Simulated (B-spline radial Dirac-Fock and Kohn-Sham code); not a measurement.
# Ionisation of each subshell: Es⁴⁸⁺

System: Es⁴⁸⁺, configuration [Kr] 4d10 4f5; nuclear rms radius 5.8505 fm (A = 252).

Input file task.json (cfg lists n, l and occupation; rrms is the nuclear radius in fm):

```json
{"items": [{
  "Z": 99,
  "q": 48,
  "cfg": [[1, 0, 2], [2, 0, 2], [2, 1, 6], [3, 0, 2], [3, 1, 6], [3, 2, 10], [4, 0, 2], [4, 1, 6], [4, 2, 10], [4, 3, 5]],
  "A": 252,
  "rrms": 5.8505,
  "do": ["binding"]
}]}
```

Launch: `python xray_run.py task.json out`

These are calculated numbers from a radial finite-basis atomic code; the model is Dirac-Fock energy differences between relaxed states, corrected for Breit and QED terms. The model has no electron correlation. Energies are counted from the vacuum level.

All terms are in eV, carry their sign (relaxation lowers the binding energy) and add up to the binding energy; ⟨r⟩ is the mean radius of the orbital in the initial state.

```
subshell  −ε (Koopmans)  relaxation    Gaunt  retardation      QED  binding energy  ⟨r⟩ (bohr)
      1s       141655.8      -83.10  -689.84        67.22  -333.83        140616.3       0.012
      2s        29181.8      -38.93   -88.97         7.25   -58.12         29003.0       0.050
   2p1/2        28264.1      -45.19  -148.05        13.30    -6.87         28077.3       0.040
   2p3/2        22707.5      -37.69   -90.52        22.40    -8.15         22593.5       0.051
      3s         9201.2      -13.99   -19.41         1.69   -13.81          9155.6       0.131
   3p1/2         8785.1      -15.47   -31.24         2.29    -2.10          8738.6       0.122
   3p3/2         7452.6      -12.45   -18.96         4.84    -2.35          7423.7       0.142
   3d3/2         6815.8      -15.46   -14.21         1.41     0.82          6788.3       0.122
   3d5/2         6559.1      -14.44   -10.33         1.54     0.21          6536.1       0.127
      4s         3879.2       -2.70    -5.93         0.60    -4.17          3867.0       0.273
   4p1/2         3686.2       -2.92    -9.20         0.73    -0.61          3674.2       0.269
   4p3/2         3281.2       -2.17    -5.47         1.51    -0.72          3274.3       0.300
   4d3/2         2979.7       -2.50    -3.85         0.45     0.22          2974.0       0.290
   4d5/2         2903.3       -2.25    -2.74         0.50     0.04          2898.8       0.298
      4f         2537.3       -2.83    -0.88         0.15     0.19          2534.0       0.276
```

For the deepest level, K (1s), the Breit terms make up -0.443 % of the binding energy, QED -0.237 % and orbital relaxation -0.059 %.

Going to the tabulated ground configuration of the next ion removes an electron from N6,7 (4f), computed at 2534.0 eV. NIST lists 2490 ± 120 eV as the ionisation energy of this species (theoretical), -43.96 eV from the computed value, within the stated uncertainty.
